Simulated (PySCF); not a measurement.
Does the answer move with the share of exact exchange?

Species: C2H5BrOSi.
SMILES: `C([SiH2]Br)C=O`

Torsions of this conformer, `[O:1]=[CH:2][CH2:3][SiH2:4][Br:5]`: O1–C2–C3–Si4 -1°, C2–C3–Si4–Br5 179°.

PySCF, pcSseg-2 basis, density fitting, gas phase, PBE0-D3(BJ)/def2-SVP geometry. One functional is left out:

```json
{"functional": "B97-D", "exact exchange (%)": "0", "HOMO energy (eV)": "-6.43", "LUMO energy (eV)": "-2.34", "dipole moment (D)": "2.257"}
{"functional": "BLYP", "exact exchange (%)": "0", "HOMO energy (eV)": "-6.32", "LUMO energy (eV)": "-2.31", "dipole moment (D)": "2.235"}
{"functional": "BP86", "exact exchange (%)": "0", "HOMO energy (eV)": "-6.51", "LUMO energy (eV)": "-2.52", "dipole moment (D)": "2.258"}
{"functional": "LDA", "exact exchange (%)": "0", "HOMO energy (eV)": "-6.53", "LUMO energy (eV)": "-2.69", "dipole moment (D)": "2.287"}
{"functional": "OPBE", "exact exchange (%)": "0", "HOMO energy (eV)": "-6.34", "LUMO energy (eV)": "-2.31", "dipole moment (D)": "2.221"}
{"functional": "PBE", "exact exchange (%)": "0", "HOMO energy (eV)": "-6.40", "LUMO energy (eV)": "-2.43", "dipole moment (D)": "2.239"}
{"functional": "B3LYP", "exact exchange (%)": "20", "HOMO energy (eV)": "-7.70", "LUMO energy (eV)": "-1.51", "dipole moment (D)": "2.332"}
{"functional": "B97-2", "exact exchange (%)": "21", "HOMO energy (eV)": "-7.66", "LUMO energy (eV)": "-1.30", "dipole moment (D)": "2.342"}
{"functional": "mPW1PW91", "exact exchange (%)": "25", "HOMO energy (eV)": "-7.96", "LUMO energy (eV)": "-1.24", "dipole moment (D)": "2.359"}
{"functional": "BHandHLYP", "exact exchange (%)": "50", "HOMO energy (eV)": "-9.30", "LUMO energy (eV)": "0.06", "dipole moment (D)": "2.454"}
```

**Question.** Predict the row of PBE0 (25 % exact exchange) by straight lines through the other rows, and check it.

**Answer.** 
```json
{"property": "HOMO energy (eV)", "line": "-7.90", "computed": "-7.93", "computed − line": "-0.03", "mPW1PW91 (25 %), for comparison": "-7.96"}
{"property": "LUMO energy (eV)", "line": "-1.19", "computed": "-1.22", "computed − line": "-0.03", "mPW1PW91 (25 %), for comparison": "-1.24"}
{"property": "dipole moment (D)", "line": "2.354", "computed": "2.353", "computed − line": "-0.001", "mPW1PW91 (25 %), for comparison": "2.359"}
```

**Question.** Which of these properties follows the share of exact exchange most closely, and which least?

**Answer.** Most closely the HOMO energy, least the dipole moment; the correlations over the tabulated rows are HOMO energy -0.997, LUMO energy 0.990, dipole moment 0.971. The HOMO energy moves by -0.586 eV for every 10 %. Functionals with the same share still differ in their other parts: at 0 % BLYP and LDA differ by 0.21 eV in it.

Time and hardware: 11 timed runs behind this (inputs of 10 atoms) needed 37 to 67 s of wall time each (median 43 s), on one thread of Arm Neoverse V1 or Arm Neoverse V2. For example: LDA/pcSseg-2 NMR shielding, 37 s; BP86/pcSseg-2 NMR shielding, 43 s; BLYP/pcSseg-2 NMR shielding, 43 s; PBE/pcSseg-2 NMR shielding, 44 s; B97-2/pcSseg-2 NMR shielding, 66 s; PBE0/pcSseg-2 NMR shielding, 67 s. Each time covers all that its run computed. The hosts were shared with other jobs, which can slow a run.
